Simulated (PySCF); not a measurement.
CH$_{2}$NO, charge -1, singlet, at a GFN2-xTB geometry (a state made from the parent by changing its charge); CASSCF(2,3)/def2-SVP (PySCF).

The PySCF input:
```python
from pyscf import gto, scf, mcscf
import numpy

mol = gto.Mole()
mol.atom = '''
    N     0.89293139   -0.77136616   -0.06179665
    C    -0.27418293   -0.22032537    0.05089833
    O    -0.64186298    0.97192023    0.01527281
    H     1.60507409   -0.04206555   -0.20496197
    H    -1.07559246   -1.01178095    0.20996608
'''
mol.basis = 'def2-svp'
mol.charge = -1
mol.verbose = 4
mol.build()

mf = scf.RHF(mol)
mf.kernel()
mc = mcscf.CASSCF(mf, 3, 2)
mc.kernel()
occ = numpy.linalg.eigvalsh(mc.fcisolver.make_rdm1(mc.ci, mc.ncas, mc.nelecas))[::-1]
ss = mc.fcisolver.spin_square(mc.ci, mc.ncas, mc.nelecas)[0]
print('natural occupations', occ.round(4), ' <S^2>', round(ss, 4))
```

Task: Write the output that PySCF gives for this input, abridged.

Result: 
```
PySCF version 2.14.0

[INPUT] verbose = 4
[INPUT] num. atoms = 5
[INPUT] num. electrons = 24
[INPUT] charge = -1
[INPUT] spin (= nelec alpha-beta = 2S) = 0
[INPUT] symmetry False subgroup None
[INPUT] Mole.unit = angstrom
[INPUT] Symbol           X                Y                Z      unit          X                Y                Z       unit  Magmom
[...]
nuclear repulsion = 64.1337346187248
number of shells = 24
number of NR pGTOs = 86
number of NR cGTOs = 52
basis = def2-svp
ecp = {}

******** <class 'pyscf.scf.hf.RHF'> ********
method = RHF
initial guess = minao
damping factor = 0
level_shift factor = 0
DIIS = <class 'pyscf.scf.diis.CDIIS'>
diis_start_cycle = 1
diis_space = 8
diis_damp = 0
SCF conv_tol = 1e-09
SCF conv_tol_grad = None
SCF max_cycles = 50
direct_scf = True
direct_scf_tol = 1e-13
Set gradient conv threshold to 3.16228e-05
Initial guess from minao.
init E= -168.43128977395
[...]
cycle= 1 E= -168.084885407969  delta_E= 0.346  |g|= 0.719  |ddm|= 2.28
[...]
cycle= 2 E= -168.149015155952  delta_E= -0.0641  |g|= 0.475  |ddm|= 1.02
[...]
cycle= 3 E= -168.189877335849  delta_E= -0.0409  |g|= 0.0529  |ddm|= 0.448
[...]
cycle= 4 E= -168.190600317243  delta_E= -0.000723  |g|= 0.0245  |ddm|= 0.0717
[...]
cycle= 5 E= -168.190750944122  delta_E= -0.000151  |g|= 0.00381  |ddm|= 0.0318
[...]
cycle= 6 E= -168.190757397357  delta_E= -6.45e-06  |g|= 0.00116  |ddm|= 0.00988
[...]
cycle= 7 E= -168.190758153847  delta_E= -7.56e-07  |g|= 0.000387  |ddm|= 0.00398
[...]
cycle= 8 E= -168.190758256368  delta_E= -1.03e-07  |g|= 0.000151  |ddm|= 0.00126
[...]
cycle= 9 E= -168.19075827455  delta_E= -1.82e-08  |g|= 4.83e-05  |ddm|= 0.00053
[...]
cycle= 10 E= -168.190758276681  delta_E= -2.13e-09  |g|= 1.19e-05  |ddm|= 0.000179
[...]
cycle= 11 E= -168.190758276803  delta_E= -1.23e-10  |g|= 2.33e-06  |ddm|= 4.16e-05
[...]
Extra cycle  E= -168.190758276805  delta_E= -2.02e-12  |g|= 1.13e-06  |ddm|= 3.38e-06
converged SCF energy = -168.190758276805

******** <class 'pyscf.mcscf.mc1step.CASSCF'> ********
CAS (1e+1e, 3o), ncore = 11, nvir = 38
max_cycle_macro = 50
max_cycle_micro = 4
conv_tol = 1e-07
conv_tol_grad = None
orbital rotation max_stepsize = 0.02
orbital rotation threshold for CI restart = 0.01
augmented hessian ah_max_cycle = 30
augmented hessian ah_conv_tol = 1e-12
augmented hessian ah_linear dependence = 1e-14
augmented hessian ah_level shift = 1e-08
augmented hessian ah_start_tol = 2.5
augmented hessian ah_start_cycle = 3
[...]
CASCI E = -168.190787338665  S^2 = 0.0000000
[...]
macro iter   6 ( 21 JK    4 micro), CASSCF E = -168.208617884587  dE = -7.75787518e-03  S^2 = 0.0000000
               |grad[o]|=0.0142  |grad[c]|=0.0208  |ddm|=0.0187  |maxRot[o]|=0.304
macro iter   7 ( 20 JK    4 micro), CASSCF E = -168.209550061343  dE = -9.32176756e-04  S^2 = 0.0000000
               |grad[o]|=0.0171  |grad[c]|=0.0208  |ddm|=0.0248  |maxRot[o]|=0.0898
macro iter   8 ( 21 JK    4 micro), CASSCF E = -168.209523938947  dE =  2.61223967e-05  S^2 = 0.0000000
               |grad[o]|=0.00983  |grad[c]|=0.0105  |ddm|=0.0053  |maxRot[o]|=0.0418
macro iter   9 ( 21 JK    4 micro), CASSCF E = -168.209907439166  dE = -3.83500219e-04  S^2 = 0.0000000
               |grad[o]|=0.00611  |grad[c]|=0.00406  |ddm|=0.00285  |maxRot[o]|=0.0638
macro iter  10 ( 21 JK    4 micro), CASSCF E = -168.210435121794  dE = -5.27682628e-04  S^2 = 0.0000000
               |grad[o]|=0.00541  |grad[c]|=0.00442  |ddm|=0.00344  |maxRot[o]|=0.171
macro iter  11 ( 21 JK    4 micro), CASSCF E = -168.211719348465  dE = -1.28422667e-03  S^2 = 0.0000000
               |grad[o]|=0.00508  |grad[c]|=0.00529  |ddm|=0.00276  |maxRot[o]|= 0.23
macro iter  12 ( 21 JK    4 micro), CASSCF E = -168.212869813439  dE = -1.15046497e-03  S^2 = 0.0000000
               |grad[o]|=0.00422  |grad[c]|=0.00439  |ddm|=0.00223  |maxRot[o]|=0.264
macro iter  13 ( 21 JK    4 micro), CASSCF E = -168.213174720010  dE = -3.04906571e-04  S^2 = 0.0000000
               |grad[o]|=0.00304  |grad[c]|=0.00252  |ddm|=0.00247  |maxRot[o]|=0.135
macro iter  14 ( 22 JK    4 micro), CASSCF E = -168.213185474882  dE = -1.07548715e-05  S^2 = 0.0000000
               |grad[o]|=0.00176  |grad[c]|=0.000333  |ddm|=0.00141  |maxRot[o]|=0.0242
macro iter  15 ( 11 JK    2 micro), CASSCF E = -168.213185855320  dE = -3.80437740e-07  S^2 = 0.0000000
               |grad[o]|=0.000159  |grad[c]|=0.000117  |ddm|=0.000196  |maxRot[o]|=0.00337
macro iter  16 (  3 JK    1 micro), CASSCF E = -168.213185863081  dE = -7.76162778e-09  S^2 = 0.0000000
               |grad[o]|=6.13e-05  |grad[c]|=5.78e-05  |ddm|=4.63e-05  |maxRot[o]|=0.000198
1-step CASSCF converged in  16 macro (308 JK  59 micro) steps
CASSCF canonicalization
Density matrix diagonal elements [1.95403462 0.02856988 0.0173955 ]
CASSCF energy = -168.213185863081
CASCI E = -168.213185863081  E(CI) = -0.809679144324946  S^2 = 0.0000000
natural occupations [1.9552e+00 4.3100e-02 1.7000e-03]  <S^2> 0.0
```
